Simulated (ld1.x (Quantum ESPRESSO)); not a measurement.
**Scattering properties, RRKJ potential for thorium (Th)**

Th (Z = 90), norm-conserving RRKJ (Kleinman–Bylander form), made with ld1.x (Quantum ESPRESSO) 7.5 (PW91, scalar-relativistic). Core [Xe] 4f14 5d10, reference 5f0 6s2 6p6 6d2 7s1 7p0 (charge +1). Waves: 6s (bound): rc 1.50 bohr; 6p (bound): rc 2.65 bohr; 6d (bound): rc 4.20 bohr; 5f (bound, empty): rc 1.65 bohr. Local part: all-electron potential smoothed inside 2.45 bohr (lloc = -1). Core correction: none. rho0 = 0.01.

Occupied shells without a wave of their own: 7s. They enter only through the test configuration that unscreens the potential.

The phase is arctan(r·u′/u) with u = r·R(r), unwrapped; energies in Ry, scanned from -6 to 5 Ry. A pole is an energy at which the radial function vanishes at the test radius. The pseudo phase is shifted by a multiple of π to meet the all-electron one at the reference energy, and phase errors are pseudo minus all-electron; the curves can meet again beyond the range given. Levels narrower than the energy grid can be missing from the lists of poles.

Q: For each channel, where are the poles, and over which energies does the pseudopotential scatter like the atom?

A:

```
channel  radius (bohr)  reference energy (Ry)  poles, all-electron      poles, pseudo  unbroken range about the reference energy with phases within 0.05 rad  phase error 1 Ry above the reference energy (rad)
      s           4.57                  -3.82          -0.28, 2.67        -0.23, 2.88                                                             below -1.0                                             +0.000
      p           4.57                  -2.16    -2.15, 0.46, 3.71  -2.15, 0.42, 3.20                                                             below -0.4                                             -0.001
      d           4.57                  -0.64          -0.50, 1.73  -0.50, 1.80, 4.82                                                              below 0.3                                             +0.063
      f           4.57                  -0.72    -0.71, 1.08, 3.75  -0.71, 1.12, 4.01                                                              below 0.2                                             +0.051
```

Phases in the f channel:

```tsv
E (Ry)	all-electron	pseudo
-6.00	1.480	1.480
-5.74	1.478	1.478
-5.48	1.476	1.476
-5.22	1.474	1.474
-4.96	1.471	1.471
-4.70	1.468	1.468
-4.44	1.465	1.465
-4.18	1.462	1.462
-3.92	1.458	1.458
-3.66	1.454	1.454
-3.40	1.450	1.450
-3.14	1.444	1.444
-2.88	1.438	1.438
-2.62	1.432	1.432
-2.36	1.424	1.424
-2.10	1.414	1.414
-1.84	1.403	1.403
-1.58	1.388	1.388
-1.32	1.368	1.368
-1.06	1.337	1.337
-0.80	1.234	1.234
-0.54	-1.840	-1.840
-0.28	-1.954	-1.953
-0.02	-2.209	-2.201
0.24	-3.272	-3.222
0.50	-4.328	-4.305
0.76	-4.583	-4.571
1.02	-4.692	-4.681
1.28	-4.767	-4.753
1.54	-4.840	-4.819
1.80	-4.950	-4.905
2.06	-5.240	-5.077
2.32	-6.721	-5.803
2.58	-7.519	-7.296
2.84	-7.689	-7.615
3.10	-7.763	-7.721
3.36	-7.807	-7.777
3.62	-7.840	-7.813
3.88	-7.868	-7.841
4.14	-7.895	-7.866
4.40	-7.925	-7.889
4.66	-7.964	-7.914
4.92	-8.026	-7.944
```

The calculation behind this took 11 s on one thread (processor not recorded).
